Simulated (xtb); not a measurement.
C₅H₁₃O₂Si (SMILES [CH2][SiH](OCC)OCC), doublet, at a GFN2-xTB geometry. Base run: xtb with GFN2-xTB.

xtb was given this input:
```
$ xtb mol.xyz --gfn 2 --uhf 1 --json

# file mol.xyz
21

C     -0.53608428     1.59741379    -1.87181813
Si    -0.11736644     0.93842841    -0.19522785
O     -1.02666715    -0.32203766     0.28778781
C     -2.41092301    -0.38594724     0.47464053
C     -2.77010341    -1.68109296     1.18858523
O      1.39656078     0.40061828    -0.35698788
C      2.18225323    -0.31463439     0.55532344
C      3.41189024    -0.86119726    -0.15467503
H     -1.55459834     1.74297786    -2.18475740
H      0.20253785     1.99901246    -2.53971618
H     -0.21631307     1.97910820     0.84676853
H     -2.74746741     0.47723964     1.06235511
H     -2.90876859    -0.34147202    -0.50223419
H     -2.43112153    -2.53190431     0.60340964
H     -2.28593384    -1.71538195     2.16122715
H     -3.84634796    -1.74637247     1.32358646
H      1.59647846    -1.13416246     0.98600211
H      2.48284490     0.35561608     1.37104260
H      3.98671879    -0.04329834    -0.58115987
H      3.10858626    -1.52598692    -0.95896810
H      4.03516911    -1.40927045     0.54689807
```

The base run was repeated with changes; each row names its change, and settings that it needs were set with it.

```
change         ΔE vs base (kcal/mol)  dipole (D)  G_solv (kcal/mol)  SCF cycles
-------------  ---------------------  ----------  -----------------  ----------
base                           0.000        1.23                  -          12
alpb = chcl3                   -7.93        1.31              -8.19          12
alpb = ch2cl2                  -7.71        1.30              -7.78          12
acc = 0.1                      0.000        1.23                  -          14
etemp = 1000                   0.000        1.23                  -          12
file = coord                   0.000        1.23                  -          12
```

ALPB and GBSA are two models with their own fitted parameters for each solvent, which aren't always the measured dielectric constant.
